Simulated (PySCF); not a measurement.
Gas phase, fast rotation and ring inversion assumed for equivalent nuclei, non-relativistic, single conformer. Coordinates at the GFN2-xTB level; NMR shieldings at PBE0/pcSseg-1/GIAO; PySCF 2.14.

References, each an isolated molecule treated in the same way: 1H (σ = 31.72 ppm), 13C (σ = 186.93 ppm) vs TMS. Shifts are as computed. Against solution values, carbons near 30 ppm lie about +3 ppm off and those near 130 ppm about +5 ppm. Of 1211 compounds with measured shifts, 218 miss one by over three times the rms of a fit or turn the order of signals round; such compounds aren't used in these exercises. OH and NH positions are gas-phase values without hydrogen bonding to other molecules.

**Question.** Order these molecules by the shift of their most deshielded carbon, lowest δ first.
A. CCc1nnc(C)o1
B. CC#C[Si@@H](N)[SiH3]
C. CCn1ncc2ccccc21
D. C1=COCCC1
E. C=C(C)C(C)=O

**Answer.** B (112.4 ppm, alkyne carbon), C (143.1 ppm, ring-fusion aromatic carbon), D (152.3 ppm, alkene carbon bearing oxygen), A (175.0 ppm, substituted aromatic carbon next to the ring oxygen), E (200.5 ppm, ketone carbonyl carbon).

**Question.** Order these molecules by the shift of their most shielded carbon-bound hydrogen, lowest δ first.
A. CC#C[Si@@H](N)[SiH3]
B. CCc1nnc(C)o1
C. C1=COCCC1

**Answer.** B (1.32 ppm, hydrogen on a methyl carbon), C (1.70 ppm, hydrogen on an sp3 CH2 in a ring), A (2.04 ppm, hydrogen on a propargylic methyl carbon).

**Question.** How many 13C and 1H signals does each give (equivalence by symmetry and fast rotation, but not about amide C–N or C=N bonds)? `C1=COCCC1`, `CC#C[Si@@H](N)[SiH3]`, `CCc1nnc(C)o1`, `C=C(C)C(C)=O`, `CCn1ncc2ccccc21`

**Answer.** C1=COCCC1: 5 C, 5 H; CC#C[Si@@H](N)[SiH3]: 3 C, 4 H; CCc1nnc(C)o1: 5 C, 3 H; C=C(C)C(C)=O: 5 C, 4 H; CCn1ncc2ccccc21: 9 C, 7 H.

Cost: 5 timed runs behind this (PBE0/pcSseg-1 NMR shielding; inputs of 14 to 21 atoms) took 12 to 76 s of wall time each (median 29 s), on one thread of Intel Xeon Platinum 8259CL (where recorded). Some hosts were shared, so the times are rough.
